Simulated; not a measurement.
Cost and result for the atomization energy of C₂H₁₁AlOSi (`[CH3][AlH-]([CH3])[OH+][SiH3]`) (16 atoms, 15 bonds).

```xyz
16

C    -1.6431   -1.5669   -0.0907
Al   -0.0131   -0.5326   -0.4539
C     0.2586    0.2756   -2.2240
O    -0.0689    0.9855    0.8014
Si    1.2267    0.9808    1.9107
H    -2.5492   -1.0230   -0.3810
H    -1.6511   -2.5042   -0.6578
H    -1.7434   -1.8343    0.9659
H     1.3278   -0.9606    0.3707
H    -0.6130    0.8541   -2.5508
H     1.1264    0.9421   -2.2528
H     0.4226   -0.4923   -2.9878
H    -0.6932    1.7143    0.8314
H     2.5201    1.1351    1.2207
H     1.1532   -0.1898    2.8029
H     0.9399    2.2162    2.6951
```

Total charge 0; spin multiplicity 1. All single points use the PBE0-D4/def2-TZVP geometry. It is one conformer, not always the lowest. Program: an electronic-structure code. All runs use 4 threads of an Arm Neoverse V2 on a shared host. Times are those of one run each, without the atoms' runs, and a repeat can differ threefold. Electronic energies, without spin–orbit coupling; frozen cores. CCSD(T)/CBS adds CCSD(T) − MP2 in def2-TZVPP to the MP2 limit, and its time is that of the two runs behind it. T1 = 0.010. B3LYP takes the VWN-RPA correlation (the form of Gaussian; ORCA's B3LYP/G).

CCSD(T)/CBS is a level of theory with its own doubt, some kJ/mol a heavy atom from the limit and from the frozen cores, so smaller differences don't rank the functionals.

| level | functions | wall time | atomization (kJ/mol) | difference from CCSD(T)/CBS | per bond |
| --- | --- | --- | --- | --- | --- |
| BLYP-D4/def2-TZVPP | 331 | 3.3 s | 5403.0 | -68.6 | -4.6 |
| PBE-D4/def2-TZVPP (with forces) | 331 | 4 s | 5447.8 | -23.8 | -1.6 |
| PBE0-D4/def2-TZVPP | 331 | 5.5 s | 5408.6 | -63.0 | -4.2 |
| BHLYP-D4/def2-TZVPP | 331 | 5.5 s | 5359.6 | -112.0 | -7.5 |
| CAM-B3LYP-D4/def2-TZVPP | 331 | 6 s | 5479.4 | 7.8 | 0.5 |
| B3LYP-D4/def2-TZVPP (with forces) | 331 | 8.5 s | 5450.0 | -21.6 | -1.4 |
| PBE-QIDH/def2-TZVPP | 331 | 11 s | 5398.6 | -73.0 | -4.9 |
| ωB97X-V/def2-TZVPP | 331 | 13 s | 5467.9 | -3.7 | -0.3 |
| CCSD(T)/def2-SVP | 133 | 13 s | 5172.4 | -299.2 | -20.0 |
| ωB97M-V/def2-TZVPP (with forces) | 331 | 19 s | 5470.1 | -1.5 | -0.1 |
| MP2/def2-QZVPP | 641 | 44 s | 5435.2 | -36.4 | -2.4 |
| CCSD(T)/def2-TZVPP | 331 | 22 min | 5344.8 | -126.8 | -8.5 |
| CCSD(T)/CBS(def2) | – | 23 min | 5471.6 | 0.0 | 0.0 |

In def2-TZVPP, CCSD(T) changes the Hartree–Fock value by +1212.6 kJ/mol (the triples alone add +52.3 kJ/mol) and MP2 changes it by +1227.2 kJ/mol; breaking electron pairs costs correlation energy, which Hartree–Fock lacks. From BLYP to BHLYP (50 % exact exchange), in def2-TZVPP and without D4, the atomization energy moves by −16.0 kJ/mol: exact exchange takes away binding that semilocal exchange gives to molecules. At CCSD(T), def2-SVP lies −299.3 kJ/mol from the extrapolated value and def2-TZVPP −126.8 kJ/mol: correlation converges slowly with the basis, and small sets miss more of it in the bonded molecule than in its fragments.
